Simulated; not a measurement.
# Molecular dynamics of C2H8O2Si2

The input (input.yaml):

```yaml
crystal:
  periodic: [false, false, false]
  atoms:
    - { symbol: C, position_ang: [0.72434, -0.575907, 2.20029] }
    - { symbol: C, position_ang: [1.455192, -0.176537, 0.905701] }
    - { symbol: O, position_ang: [1.137564, 1.190499, 0.371996] }
    - { symbol: Si, position_ang: [0.645045, -0.065728, -0.702253] }
    - { symbol: O, position_ang: [-0.996493, -0.42421, -0.777764] }
    - { symbol: Si, position_ang: [-1.914887, 0.468363, -1.900989] }
    - { symbol: H, position_ang: [0.874863, -1.644727, 2.406931] }
    - { symbol: H, position_ang: [-0.354975, -0.390137, 2.119356] }
    - { symbol: H, position_ang: [1.107739, -0.006209, 3.059191] }
    - { symbol: H, position_ang: [2.541056, -0.371027, 0.97692] }
    - { symbol: H, position_ang: [1.353791, -0.177681, -1.960712] }
    - { symbol: H, position_ang: [-2.008507, 1.86565, -1.528835] }
    - { symbol: H, position_ang: [-1.344188, 0.397158, -3.232061] }
    - { symbol: H, position_ang: [-3.23344, -0.118607, -1.909169] }
basis:
  gaussian: { orbitals: STO-3G }
hamiltonian:
  xc: pbe0
  dispersion: d4
md:
  timestep: 1.0
  n_steps: 250
  ensemble: nve
  temperature: 700.0
  initial_velocities: maxwell_boltzmann
  seed: 471851
scf:
  lower_state_search: "off"
```

Run as:

```bash
$ dft run input.yaml --threads 1 --pin off --max-ram 2048MiB --backend cpu --events-out ev --progress --plain --runs-dir out
```

It starts from a relaxed structure.

Output, in part (step lines, the closing report, with atoms numbered from 0):

```
md step     0: t =     0.00 fs  T =   700.0 K  F+E_penalty+E_count = -21776.45709022 eV  E_kin = 1.085784 eV  conserved = -21775.37130623 eV  (13 SCF iters)
[... lines left out ...]
Total energy: -21775.84145453 eV, -800.2474132586 hartree
Atom 0 at     0.833275    -0.493919     2.313603 Å, force     0.332134     1.293566     0.856054 eV/Å
Atom 1 at     1.345936    -0.194837     0.924197 Å, force     2.471698    -1.526131    -0.360719 eV/Å
Atom 2 at     1.033492     1.106979     0.383256 Å, force    -0.551432     0.886395    -1.801343 eV/Å
Atom 3 at     0.682746    -0.196491    -0.764005 Å, force    -0.542413     1.012685     1.393714 eV/Å
Atom 4 at    -0.955849    -0.466962    -0.915284 Å, force    -0.917990     0.111746    -0.567906 eV/Å
Atom 5 at    -1.928117     0.608262    -1.845597 Å, force    -0.416295     0.884673     1.068848 eV/Å
Atom 6 at     0.777534     0.504745     2.817357 Å, force     0.488337    -0.896231     0.199985 eV/Å
Atom 7 at     1.437214    -1.230629     2.874203 Å, force    -0.065360     0.486666    -0.213270 eV/Å
Atom 8 at    -0.167842    -0.817242     2.290657 Å, force    -2.045339    -0.977101     0.019125 eV/Å
Atom 9 at     2.453197    -0.344367     0.937908 Å, force    -0.098061    -0.072052     0.053160 eV/Å
Atom 10 at     1.435098    -0.394043    -1.976466 Å, force     0.281918     0.118308    -0.066413 eV/Å
Atom 11 at    -2.454383     1.754148    -0.960699 Å, force     0.494960    -1.621459    -1.092325 eV/Å
Atom 12 at    -1.229017     1.233529    -2.936520 Å, force     0.379730     0.107110    -0.101695 eV/Å
Atom 13 at    -2.986719    -0.160966    -2.504200 Å, force     0.188113     0.191826     0.612783 eV/Å
Dipole moment:    -0.013106    -0.179670    -0.300540 e Å
```

The steps, from the saved trajectory:

| time (fs) | T (K) | potential energy less start (eV) | conserved less start (meV/atom) |
| --- | --- | --- | --- |
| 0 | 700 | 0.000 | 0.00 |
| 8 | 251 | 0.716 | 1.43 |
| 16 | 375 | 0.525 | 1.45 |
| 24 | 371 | 0.519 | 0.62 |
| 32 | 337 | 0.574 | 0.82 |
| 40 | 265 | 0.696 | 1.58 |
| 48 | 282 | 0.664 | 1.07 |
| 56 | 428 | 0.430 | 0.56 |
| 64 | 308 | 0.620 | 0.84 |
| 72 | 255 | 0.712 | 1.53 |
| 80 | 366 | 0.525 | 0.47 |
| 88 | 428 | 0.429 | 0.49 |
| 96 | 163 | 0.856 | 1.63 |
| 104 | 343 | 0.568 | 1.03 |
| 112 | 382 | 0.499 | 0.43 |
| 120 | 259 | 0.704 | 1.37 |
| 128 | 323 | 0.602 | 1.29 |
| 136 | 330 | 0.587 | 0.88 |
| 144 | 368 | 0.527 | 0.87 |
| 152 | 227 | 0.751 | 1.24 |
| 160 | 289 | 0.654 | 1.21 |
| 168 | 417 | 0.444 | 0.44 |
| 176 | 408 | 0.467 | 1.02 |
| 184 | 345 | 0.570 | 1.34 |
| 192 | 469 | 0.367 | 0.61 |
| 200 | 345 | 0.561 | 0.79 |
| 208 | 350 | 0.560 | 1.24 |
| 216 | 330 | 0.587 | 0.89 |
| 224 | 404 | 0.471 | 0.85 |
| 232 | 343 | 0.570 | 1.17 |
| 240 | 357 | 0.548 | 1.17 |
| 248 | 307 | 0.623 | 0.93 |

The run went to its last step. The conserved energy stayed within 1.7 meV per atom of its start (net change 1.1 meV per atom), so the integration is sound. Over the second half the temperature averaged 0.50 of the 700 K drawn at the start: a run that starts near a minimum puts about half its kinetic energy into the potential. A run of 0.25 ps of so small a system gives no equilibrium averages. Limits of this set-up: minimal basis.

The same pairs are bonded in the first frame and the last. Pairs count as bonded within 1.25 times the sum of covalent radii (0.12 Å more for H–H).

Last frame:

```xyz
14
Properties=species:S:1:pos:R:3
C 0.833 -0.494 2.314
C 1.346 -0.195 0.924
O 1.034 1.107 0.383
Si 0.683 -0.197 -0.764
O -0.956 -0.467 -0.915
Si -1.928 0.608 -1.846
H 0.777 0.505 2.817
H 1.437 -1.231 2.874
H -0.168 -0.817 2.291
H 2.453 -0.344 0.938
H 1.435 -0.394 -1.976
H -2.454 1.754 -0.961
H -1.229 1.234 -2.937
H -2.987 -0.161 -2.504
```

The run took 9.2 min on 1 thread of Arm Neoverse V2, on a shared host, peak memory 0.1 GiB.
